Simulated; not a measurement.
Exchange energies: the exact (Fock) value of the Kohn-Sham orbitals and density-functional approximations, as 100 (|E| - |E exact|)/|E exact|, negative where the magnitude is too small. Species: H 1s1; Li2+ 1s1. Method: non-relativistic Kohn-Sham, LDA (Slater exchange, Perdew-Wang correlation), spin-polarised, spherical densities, point nucleus; computed with a radial shooting solver on a logarithmic mesh with Libxc functionals. Every spin shell is full or empty, so the densities are truly spherical. Functionals are evaluated on that one density, not self-consistently.

functional               H       Li2+
exact (hartree)  -0.298390  -0.921401
LDA                 -14.06     -14.18
PBE                  -1.73      -1.98
revPBE               -0.26      -0.51
RPBE                 -0.03      -0.29
OPTX                 -0.34      -0.53
SOGGA                -6.28      -6.47
B86b                 -0.77      -1.03
APBE                 -0.16      -0.43
TPSS                 +0.18      +0.06
revTPSS              +0.15      +0.05
SCAN                 +0.19      +0.06
MS2                  +0.25      +0.08
Tao-Mo               +0.25      +0.08
TASK                 +0.19      +0.06

Timing: two timed runs behind this needed 0.04 s of wall time each, on one thread (processor not recorded).
